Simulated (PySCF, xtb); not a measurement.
Se(Et)(GeH3) (C₂H₈GeSe), SMILES CC[Se][GeH3].

GFN2-xTB (xtb 6.7.1) at its own geometry gives an orbital gap of 4.08 eV and a dipole moment of 2.33 D.

Geometry optimised at PBE0-D3(BJ)/def2-SVP. This is a generated structure with no PubChem entry under its InChIKey; it may be hypothetical. The values are those of a single conformer.

Question: What does B3LYP/def2-TZVP (PySCF) give? (An estimate is asked for; the answer gives what the named calculation found.)

Answer: gap 5.81 eV (levels -6.24 and -0.43 eV), dipole 1.48 D.
